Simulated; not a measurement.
Geometry optimisation, UKS LDA/STO-3G.

The input (input.yaml):

```yaml
crystal:
  periodic: [false, false, false]
  atoms:
    - { symbol: C, position_ang: [-0.5988, -1.4333, 0.1726] }
    - { symbol: B, position_ang: [0.5866, -0.4036, 0.0552] }
    - { symbol: F, position_ang: [1.9052, -0.9167, 0.0982] }
    - { symbol: Si, position_ang: [0.3718, 1.5177, -0.15] }
    - { symbol: F, position_ang: [-0.5702, 1.7863, -1.5798] }
    - { symbol: H, position_ang: [-0.2858, -2.4155, 0.271] }
    - { symbol: H, position_ang: [-1.2374, -1.1159, 1.0464] }
    - { symbol: H, position_ang: [-0.56308, -0.25109, -0.0993] }
    - { symbol: H, position_ang: [-0.4601, 2.0247, 1.0493] }
    - { symbol: H, position_ang: [1.5964, 2.1984, -0.1946] }
magnetization:
  spin_polarized: true
basis:
  gaussian: { orbitals: STO-3G }
hamiltonian:
  xc: lda
relax:
  f_tol: 0.02
  max_steps: 50
output:
  orbitals: {}
```

Launched with:

```bash
$ dft run input.yaml --threads 1 --pin off --max-ram 2048MiB --backend cpu --events-out ev --progress --plain --runs-dir out
```

**Question.** Where does it end, and by what steps?

**Answer.** The run converged. The force dipped under the threshold on the way, but the program's further checks kept it going. Limits of this set-up: minimal basis. After 32 steps the energy has fallen by 5.847 eV; H8 moved furthest, 1.37 Å. Parted: B2–H8.

```tsv
step	energy less start (eV)	largest force component (eV/Å)	accepted
0	0.0000	7.380	yes
2	-3.8839	3.509	yes
4	-5.4646	0.971	yes
6	-5.7884	0.450	yes
8	-5.7910	1.107	no
10	-5.8347	0.070	yes
12	-5.8317	0.457	no
14	-5.8370	0.019	yes
16	-5.8398	0.142	yes
18	-5.8424	0.078	yes
20	-5.8436	0.067	yes
22	-5.8445	0.074	yes
24	-5.8453	0.057	yes
26	-5.8459	0.018	yes
28	-5.8457	0.089	no
30	-5.8465	0.054	yes
32	-5.8467	0.015	yes
```

```xyz
10
Properties=species:S:1:pos:R:3
C -0.520 -1.335 0.050
B 0.647 -0.313 0.345
F 1.774 -0.761 0.851
Si 0.413 1.626 -0.033
F -0.992 1.935 -0.846
H -0.253 -2.385 0.241
H -1.401 -1.088 0.668
H -0.854 -1.245 -0.998
H 0.405 2.400 1.211
H 1.527 2.158 -0.820
```

Time of the run: 58 s on 1 thread of Arm Neoverse V2 (shared host), peak memory 0.15 GiB.
